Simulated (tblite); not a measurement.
Species: C5H12Si2.
Z-matrix (Å and degrees, GFN2-xTB geometry), rows numbered from 1:
```
Si
C   1  1.8810
C   2  1.3404  1  127.83
Si  3  1.8942  2  119.74  1   178.62
C   3  1.4737  2  120.32  1     0.22
C   5  1.5079  3  120.66  2  -131.76
C   6  1.4918  5   60.18  3  -111.21
H   1  1.4678  2  110.97  3   -63.17
H   1  1.4671  2  111.08  3    58.00
H   1  1.4650  2  107.92  3   177.54
H   2  1.0843  1  115.18  3  -179.52
H   4  1.4629  3  108.28  2    17.60
H   4  1.4663  3  112.23  2   137.40
H   4  1.4675  3  109.41  2  -101.82
H   5  1.0851  3  113.47  2    11.28
H   6  1.0789  5  118.00  7   108.40
H   6  1.0797  5  117.82  7  -108.89
H   7  1.0799  5  117.88  6   108.75
H   7  1.0792  5  118.14  6  -108.13
```

Computed values, GFN2-xTB/tblite, gas phase, harmonic and unscaled. The method is semi-empirical: single wavenumbers can be off by several per cent or more. Modes of hydrogen on silicon can be 10 to 20 % off. One conformer, not necessarily the lowest.

Harmonic wavenumbers (cm⁻¹): 54.8, 104.7, 111.5, 141.8, 145.8, 192.9, 239.8, 303.8, 424.5, 441.1, 519.7, 551.1, 562.5, 600.4, 661.9, 773.7, 785.9, 789.8, 791.6, 795.4, 801.7, 807.5, 813.7, 823.9, 871.6, 938.6, 954.8, 1026.5, 1062.7, 1070.0, 1098.2, 1154.0, 1162.2, 1261.8, 1303.3, 1376.4, 1436.3, 1483.8, 1606.7, 2218.5, 2225.0, 2228.3, 2234.7, 2249.3, 2267.0, 3016.3, 3019.7, 3083.8, 3086.9, 3095.3, 3109.7.

A = 2237, B = 1159, C = 826.0 MHz; mass 128.048 u (most abundant isotopes); point group C1, symmetry number 1.

Task: What is the zero-point energy?

Result: Half the sum of the wavenumbers: 30940 cm⁻¹ = 370.13 kJ/mol.

Task: Entropy at 298.15 K, 1 bar (ideal gas, RRHO, classical rotation)?

Result: Translation 169.37, rotation 123.00, vibration 121.76: S = 414.1 J/(mol K).

Task: And Cp and H(298.15 K) − H(0)?

Result: Cp = 170.79 J/(mol K), of which vibrations give 137.53 (their classical limit is 51 R = 424.0); H(298.15 K) − H(0) = 29.74 kJ/mol without the zero-point energy, 19.83 from vibrations.

Task: Which modes carry the vibrational entropy at 298.15 K?

Result: 54.8 cm⁻¹: 19.40; 104.7 cm⁻¹: 14.08; 111.5 cm⁻¹: 13.57; 141.8 cm⁻¹: 11.63; 145.8 cm⁻¹: 11.41; 192.9 cm⁻¹: 9.20 J/(mol K); the other 45 give 42.47 together.

Task: Blend soft modes into free rotors: weight 1/[1 + (100 cm⁻¹/ν̃)⁴] for the oscillator and the rest for a rotor with moment μB/(μ + B), μ = h/(8π²ν), B = 10⁻⁴⁴ kg m². What vibrational entropy results?

Result: 115.00 J/(mol K) in place of 121.76, which changes −T·S at 298.15 K by +2.01 kJ/mol.

Task: What must be added to the electronic energy to get the Gibbs energy at 298.15 K and 1 bar?

Result: ZPE + [H(298.15 K) − H(0)] − T·S = 370.13 + 29.74 − 123.47 = 276.40 kJ/mol.

Task: How do the functions run with temperature in this model?

Result: 
| T (K) | S (J/(mol K)) | Cp (J/(mol K)) | H − H(0) (kJ/mol) | G − H(0) (kJ/mol) | ln q(vib) |
| --- | --- | --- | --- | --- | --- |
| 150 | 324.6 | 99.3 | 9.83 | -38.86 | 2.74 |
| 250 | 386.2 | 147.1 | 22.09 | -74.46 | 5.36 |
| 400 | 470.8 | 215.7 | 49.50 | -138.82 | 9.40 |
| 600 | 571.4 | 280.2 | 99.55 | -243.28 | 14.81 |
| 900 | 697.4 | 340.3 | 193.43 | -434.27 | 22.45 |

q(vib) and H(0) count from the zero-point level.

Hindered rotation and anharmonicity are outside this model. Other conformers, if any are populated, would add a mixing term that is left out. The structure is chiral; the term R ln 2 for an equal mix with its mirror image is left out.

Run time: the GFN2-xTB harmonic vibrations run behind this (19 atoms in its input) needed 1.2 s of wall time on one thread of Arm Neoverse N1. The host was shared, so the time is rough.
